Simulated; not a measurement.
A geometry optimisation was started from the structure below. H6O2Si2 (intended: SMILES O[SiH2][SiH2]O), force-field geometry of the drawing.

```xyz
10

O      2.0707     0.7124    -0.0552
Si     1.0054    -0.6330    -0.0681
Si    -1.0681     0.0608    -0.5272
O     -1.5710     1.1908     0.6626
H      1.7680     1.2635     0.7099
H      1.0211    -1.2866     1.2491
H      1.4380    -1.5907    -1.0965
H     -1.9814    -1.0917    -0.5305
H     -1.0841     0.7034    -1.8495
H     -1.5985     0.6711     1.5052
```
Charge 0, spin multiplicity 1.

The numbers are results of PBE/def2-TZVP, restricted as run, not measurements.

After 13 energy evaluations the energy has fallen by 6.26 kcal/mol and the intended bonds are there. The end point (C1): minimum.

Final geometry:
Bond lengths (Å): O1–Si2 1.675, O1–H5 0.970, Si2–Si3 2.365, Si2–H6 1.506, Si2–H7 1.495, Si3–O4 1.680, Si3–H8 1.505, Si3–H9 1.494, O4–H10 0.970; angles (°): Si2–O1–H5 115.9, O1–Si2–Si3 112.8, O1–Si2–H6 111.1, O1–Si2–H7 105.3, Si3–Si2–H6 108.4, Si3–Si2–H7 111.4, H6–Si2–H7 107.8, Si2–Si3–O4 111.5, Si2–Si3–H8 109.3, Si2–Si3–H9 111.6, O4–Si3–H8 111.4, O4–Si3–H9 104.4, H8–Si3–H9 108.6, Si3–O4–H10 115.7.

Bonds are judged by distance (1.2 times the sum of covalent radii, 1.32 for bridging hydrogen, 1.5 where pieces are held stiffly; atoms across a flat four-ring of two O, N, S or halogen bridges, and doubly bridged s-block atoms, are not joined).

The first relaxation and Hessian took very roughly 4 core-minutes.
